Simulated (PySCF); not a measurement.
A side-by-side comparison of computed properties.

First species: C6H9N3.
SMILES: `CCc1cnnnc1C`

Second species: C₆H₉N₃.
Bonds: C1–C2 (double), C2–N3, N3–N4 (aromatic), N4–N5 (aromatic), N5–C6 (aromatic), C6–C7 (aromatic), C7–C8, C8–C9, N3–C7 (aromatic). Hydrogens: H10, H11 on C1; H12 on C2; H13 on C6; H14, H15 on C8; H16, H17, H18 on C9.

Levels: PBE0/pcSseg-1 for dipole moment, HOMO energy, LUMO energy and HOMO–LUMO gap; GFN2-xTB for rotational constant A and rotational constant C. Geometries: GFN2-xTB. Each structure is a single optimised conformer of the isolated species, non-relativistic unless stated; the electronic structure was computed with PySCF and density fitting.

Dipoles, sizes and rotational constants follow the conformer. The torsions of the flexible species, by atom-mapped SMILES:
- `[CH3:1][CH2:2][c:3]1[cH:4][n:5][n:6][n:7][c:8]1[CH3:9]`: C1–C2–C3–C4 88°
- `[CH2:1]=[CH:2][n:3]1[n:4][n:5][cH:6][c:7]1[CH2:8][CH3:9]`: C1–C2–N3–N4 0°, C6–C7–C8–C9 -96°

Values for the first species:

```
Dipole moment         : 6.04 D
HOMO energy           : -6.86 eV
LUMO energy           : -1.55 eV
HOMO–LUMO gap         : 5.31 eV
Rotational constant A : 2.630 GHz
Rotational constant C : 1.042 GHz
```

Estimate the same properties for the second species, and the change in each.

```csv
property,first,second,second less first
dipole moment,6.04 D,4.75 D,-1.29 D
HOMO energy,-6.86 eV,-7.17 eV,-0.31 eV
LUMO energy,-1.55 eV,-1.08 eV,+0.47 eV
HOMO–LUMO gap,5.31 eV,6.09 eV,+0.78 eV
rotational constant A,2.630 GHz,2.213 GHz,-0.417 GHz
rotational constant C,1.042 GHz,1.012 GHz,-0.030 GHz
```

On the first: The dipole matches unit charges of opposite sign 1.26 Å apart (1 e·Å = 4.8032 D). A dipole of 6.04 D is allowed in C1, and pure rotational transitions are dipole-allowed.

On the second: In atomic units the dipole is 1.87 e·bohr (1 au = 2.5417 D).

Cost: of two timed runs behind this (PBE0/pcSseg-1 NMR shielding; inputs of 18 atoms), the shorter took 24 s of wall time and the longer 37 s, on one thread of Arm Neoverse V1 or Arm Neoverse V2. The hosts were shared with other jobs.
